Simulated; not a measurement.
Reactions of CH6ClFOSSi2, SMILES `CO[SiH](F)S[SiH2]Cl`.

Calculated with an electronic-structure code (gas phase, PBE0-D4/def2-TZVP geometries, no zero-point term in ΔE). CBS: MP2 limit from def2 TZ/QZ plus the TZ coupled-cluster correction, frozen cores. This one scheme is used for every species. Functionals use def2-TZVPP. B3LYP here is the variant with VWN-RPA as its local correlation; programs differ in this. Elements past krypton have def2 core potentials. For Ga, Ge, Se, Sn outer-core shells are correlated without core-valence functions, which leaves a few kJ/mol of doubt a bond. Scalar relativity is left out up to krypton. One conformer a species, not always the lowest.

| reaction | CCSD(T)/CBS(def2) (kJ/mol) |
| --- | --- |
| `CO[SiH](F)S[SiH2]Cl` + SiH₄ → `CO[SiH](F)[SiH3]` + `S[SiH2]Cl` | 84 |
| `CO[SiH](F)S[SiH2]Cl` + H–F → `CO[SiH](F)S[SiH2]F` + HCl | ? |
| `CO[SiH](F)S[SiH2]Cl` + H₂S → `S[SiH2]Cl` + `CO[SiH](F)S` | 11 |
| `CO[SiH](F)S[SiH2]Cl` + H–F → `F[SiH](F)S[SiH2]Cl` + CH₃OH | -29 |
| `CO[SiH](F)S[SiH2]Cl` + `C[O][Ga]([OH])[OH]` → `C[O][Ga]([OH])[O]C` + `O[SiH](F)S[SiH2]Cl` | 7 |
| `CO[SiH](F)S[SiH2]Cl` + `C#C[Si](F)(F)Cl` → `C#C[SiH](F)OC` + `F[Si](F)(Cl)S[SiH2]Cl` | 6 |
| `CO[SiH](F)S[SiH2]Cl` + `C[S][Sn][SH]` → `C[S][Sn][S]C` + `O[SiH](F)S[SiH2]Cl` | ? |
| `CO[SiH](F)S[SiH2]Cl` + `C#[C][Ge]([F])([F])[F]` → `F[SiH](F)S[SiH2]Cl` + `C#[C][Ge]([F])([F])[O]C` | -19 |
| `CO[SiH](F)S[SiH2]Cl` → `CO[Si]F` + `S[SiH2]Cl` | 207 |
| `CO[SiH](F)S[SiH2]Cl` + `C[SeH]` → `CO[SiH](F)[Se]C` + `S[SiH2]Cl` | ? |

(1) Fill in the missing values. (Best estimate.)

Largest T1 diagnostic: 0.016, for `C[S][Sn][SH]`.

Results:

(1) The program gave: `CO[SiH](F)S[SiH2]Cl` + H–F → `CO[SiH](F)S[SiH2]F` + HCl: -35.6 kJ/mol; `CO[SiH](F)S[SiH2]Cl` + `C[S][Sn][SH]` → `C[S][Sn][S]C` + `O[SiH](F)S[SiH2]Cl`: -21.4 kJ/mol; `CO[SiH](F)S[SiH2]Cl` + `C[SeH]` → `CO[SiH](F)[Se]C` + `S[SiH2]Cl`: +7.7 kJ/mol.

Wall times of runs on species here (2 to 13 atoms): PBE0-D4/def2-TZVPP single point (24 runs), 0.15 to 20 s each on 2 to 4 threads, plus one NVIDIA H100 GPU for 8 of the runs; PBE0-D4/def2-TZVP vibrational analysis (16 runs), 1.2 s to 3.2 min each on 2 to 4 threads, plus one NVIDIA H100 GPU for 2 of the runs. They ran on various AMD EPYC, Arm Neoverse and Intel Xeon processors (where recorded). Some hosts and some GPUs were shared, and the program was a development build.
